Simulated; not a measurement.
(Me2Ga-mu-NCS)2 (C₆H₁₂Ga₂N₂S₂). Charge 0, multiplicity 1. Geometry r2SCAN-D4/def2-SVP.

| atom | x (Å) | y (Å) | z (Å) |
| --- | --- | --- | --- |
| Ga1 | 0.310 | -0.534 | 1.412 |
| C2 | -0.356 | -2.351 | 1.697 |
| C3 | 1.283 | 0.747 | 2.525 |
| N4 | -1.185 | 0.516 | 0.456 |
| C5 | -2.236 | 0.978 | 0.861 |
| S6 | -3.594 | 1.575 | 1.384 |
| Ga7 | -0.311 | 0.533 | -1.412 |
| C8 | 0.357 | 2.347 | -1.716 |
| C9 | -1.291 | -0.755 | -2.510 |
| N10 | 1.190 | -0.507 | -0.454 |
| C11 | 2.245 | -0.959 | -0.856 |
| S12 | 3.611 | -1.544 | -1.376 |
| H13 | 0.478 | -3.042 | 1.904 |
| H14 | -1.047 | -2.387 | 2.555 |
| H15 | -0.891 | -2.711 | 0.805 |
| H16 | 2.244 | 0.325 | 2.860 |
| H17 | 1.487 | 1.671 | 1.962 |
| H18 | 0.696 | 1.009 | 3.420 |
| H19 | 0.858 | 2.730 | -0.814 |
| H20 | 1.080 | 2.362 | -2.547 |
| H21 | -0.469 | 3.030 | -1.971 |
| H22 | -1.460 | -1.689 | -1.952 |
| H23 | -2.270 | -0.348 | -2.808 |
| H24 | -0.729 | -0.996 | -3.426 |

(1) Estimate the orbital energies around the gap (eV) with PBE-D4/def2-SVP, PBE-D4/def2-TZVP, r2SCAN-D4/def2-TZVP, PBE0-D4/def2-SVP, PBE0-D4/def2-TZVP.

Answers

(1) 
| orbital | PBE-D4/def2-SVP | PBE-D4/def2-TZVP | r2SCAN-D4/def2-TZVP | PBE0-D4/def2-SVP | PBE0-D4/def2-TZVP |
| --- | --- | --- | --- | --- | --- |
| HOMO−9 | -9.37 | -9.50 | -9.88 | -10.92 | -11.01 |
| HOMO−8 | -9.36 | -9.48 | -9.86 | -10.92 | -11.00 |
| HOMO−7 | -8.63 | -8.72 | -9.02 | -10.03 | -10.07 |
| HOMO−6 | -8.25 | -8.37 | -8.66 | -9.66 | -9.72 |
| HOMO−5 | -7.13 | -7.25 | -7.53 | -8.44 | -8.50 |
| HOMO−4 | -6.79 | -6.90 | -7.20 | -8.03 | -8.08 |
| HOMO−3 | -6.75 | -6.86 | -7.11 | -8.00 | -8.06 |
| HOMO−2 | -6.47 | -6.58 | -6.86 | -7.66 | -7.72 |
| HOMO−1 | -6.28 | -6.42 | -6.71 | -7.52 | -7.60 |
| HOMO | -6.00 | -6.13 | -6.39 | -7.20 | -7.28 |
| LUMO | -2.17 | -2.37 | -2.22 | -1.41 | -1.56 |
| LUMO+1 | -1.68 | -1.90 | -1.74 | -0.86 | -1.03 |
| LUMO+2 | -1.22 | -1.48 | -1.35 | -0.41 | -0.64 |
| LUMO+3 | -0.73 | -1.04 | -0.89 | 0.17 | -0.11 |
| LUMO+4 | -0.20 | -0.51 | -0.16 | 0.57 | 0.25 |
| LUMO+5 | -0.05 | -0.49 | 0.02 | 0.73 | 0.29 |

Wall-clock times with 24 atoms in the input: PBE-D4/def2-SVP single point, 8 s; PBE0-D4/def2-SVP single point, 15 s; PBE-D4/def2-TZVP single point, 16 s; r2SCAN-D4/def2-TZVP single point, 35 s; PBE0-D4/def2-TZVP single point, 54 s. They ran on 4 threads of Arm Neoverse V2. Launch command: `dft run in.yaml --threads 4 --pin off --events-out ev --progress --plain --max-ram 6963MiB`. This isn't a like-for-like benchmark. The hosts were shared, so the times are rough. The program was a development build.
